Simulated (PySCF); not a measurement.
Predicted microwave data (PBE0/pcSseg-1 in PySCF (dipole) on a GFN2-xTB geometry, gas phase) for one isomer of C6H11FOSi:

```
Rotational constants : A = 2307, B = 926.1, C = 732.0 MHz
Dipole components    : |μa| = 0.76 D, |μb| = 0.83 D, |μc| = 1.69 D
Inertial defect      : -74.31 u·Å²
κ                    : -0.75
```

Question: Which structure is it? (One computed conformer of each.)
A. `[CH2:1]=[CH:2][C:3](=[O:4])[Si@@H:5]([F:6])[CH2:7][CH2:8][CH3:9]` with C1–C2–C3–O4 -3°, C2–C3–Si5–F6 13°, C3–Si5–C7–C8 -170°, Si5–C7–C8–C9 -66°
B. `[CH3:1][CH:2]([CH3:3])/[CH:4]=[C:5](\[SiH3:6])[C:7](=[O:8])[F:9]` with C1–C2–C4–C5 -121°, C4–C5–C7–O8 -174°
C. `[CH3:1]/[CH:2]=[C:3]1/[SiH2:4][C@@H:5]([CH2:6][OH:7])[C@H:8]1[F:9]` with Si4–C5–C6–O7 -60°, C5–C6–O7–H -61°, C2–C3–Si4–C5 169°, C3–Si4–C5–C6 -109°, Si4–C5–C8–F9 -131°, C2–C3–C8–C5 -168°
D. `[F:1][CH2:2][CH2:3][SiH2:4][O:5][C@:6]12[CH2:7][C@H:8]1[CH2:9]2` with F1–C2–C3–Si4 57°, C2–C3–Si4–O5 173°, C3–Si4–O5–C6 177°, Si4–O5–C6–C7 42°

Answer: C. It is C/C=C1/[SiH2][C@@H](CO)[C@H]1F, an asymmetric top, point group C1. The candidates at the same level (rigid rotor, commonest isotopes):

```csv
SMILES,A (MHz),B (MHz),C (MHz),μa (D),μb (D),μc (D),Δ (u·Å²),point group,rotor
CC(C)/C=C(\[SiH3])C(=O)F,1811,838.5,658.3,4.28,0.75,0.05,-114.20,C1,asymmetric top
C=CC(=O)[Si@@H](F)CCC,3066,654.4,584.4,0.28,0.64,0.33,-72.33,C1,near-prolate asymmetric top
FCC[SiH2]O[C@]12C[C@H]1C2,4433,545.1,532.1,0.21,0.61,0.78,-91.35,C1,near-prolate asymmetric top
C/C=C1/[SiH2][C@@H](CO)[C@H]1F,2307,926.1,732.0,0.76,0.83,1.69,-74.31,C1,asymmetric top
```

`C=CC(=O)[Si@@H](F)CCC` has A 33 % too high; `FCC[SiH2]O[C@]12C[C@H]1C2` has A 92 % too high; `CC(C)/C=C(\[SiH3])C(=O)F` has A 22 % too low. No structure here is proved a minimum.

Cost: 4 timed runs behind this (PBE0/pcSseg-1 NMR shielding; inputs of 20 atoms) needed 37 s to 2.3 min of wall time each, on one thread of various Arm Neoverse processors (where recorded). Some hosts were shared with other jobs, which can slow a run.
